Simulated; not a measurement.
The protactinium ion Pa9+ is in [Hg] 6p2. Method: scalar-relativistic Kohn-Sham, BLYP, spin-polarised, spherical densities, finite nucleus; Fermi nuclear charge, rms radius of each element as measured or else 0.836 A^(1/3) + 0.57 fm; computed with a radial shooting solver on a logarithmic mesh with Libxc functionals. Open shells are filled with parallel spins first. One electron is removed from 6p, 5d, 6s, 5p in turn, with full relaxation. Which removal costs least, and what does each cost?

Answer. 6p 131.15 eV; 6s 159.09 eV; 5d 221.02 eV; 5p 327.72 eV. The 6p electron leaves first.

Time and hardware: 5 timed runs behind this took 0.27 to 0.28 s of wall time each (median 0.28 s), on one thread (processor not recorded).
